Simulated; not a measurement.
**Redistribution: C2H5F + C3H7I → CH2FI + C4H10**

Species: C2H5F `CCF`, singlet; C3H7I (2-iodopropane) `CC(C)I`, singlet; CH2FI (fluoroiodomethane) `FCI`, singlet; C4H10 (isobutane) `CC(C)C`, singlet. The partners trade CH3 for I; both sit on C, so the bond types are kept.

Shapes, held fixed at every level: PBE0-D4/def2-TZVP. Programs: an electronic-structure code. The zero-point and thermal change to 298 K, harmonic and unscaled (PBE0-D4/def2-TZVP), is -1.0 kJ/mol.

| level | kind | ΔH(298 K) (kJ/mol) | less CCSD(T)/def2-TZVPP |
| --- | --- | --- | --- |
| HF/def2-TZVPP | Hartree–Fock | +30.5 | +3.0 |
| r2SCAN-D4/def2-TZVPP | meta-GGA | +24.2 | -3.3 |
| PBE0-D4/def2-TZVPP | global hybrid | +24.7 | -2.8 |
| wB97X-V/def2-TZVPP | range-separated hybrid | +25.0 | -2.5 |
| MP2/def2-TZVPP | perturbation theory | +30.8 | +3.3 |
| CCSD(T)/def2-SVP | coupled cluster or CI | +28.5 | +1.0 |
| CCSD/def2-TZVPP | coupled cluster or CI | +27.5 | 0.0 |
| CCSD(T)/def2-TZVPP | coupled cluster or CI | +27.5 | 0.0 |

The highest level, CCSD(T)/def2-TZVPP, gives ΔH(298 K) = +27.5 kJ/mol; the levels span +24.2 to +30.8. The column of differences is taken from that level and isn't an error. No measured value is set beside it here. For atoms past krypton def2 sets carry core potentials with scalar relativity. Correlated rows may include outer-core shells of I, which these sets cover unevenly.

Time and hardware: 24 timed runs behind this (inputs of 5 to 14 atoms) needed 0.75 s to 2.6 min of wall time each (median 3.6 s), on 2 to 4 threads of Arm Neoverse V2 or Intel Xeon 6975P-C (where recorded). Among them: CCSD(T)/def2-SVP single point (4 runs), 0.75 to 5.5 s each; PBE0-D4/def2-TZVP vibrational analysis (4 runs), 12 s to 2 min each. Each time covers all that its run computed. Some hosts were shared, and the program was a development build.
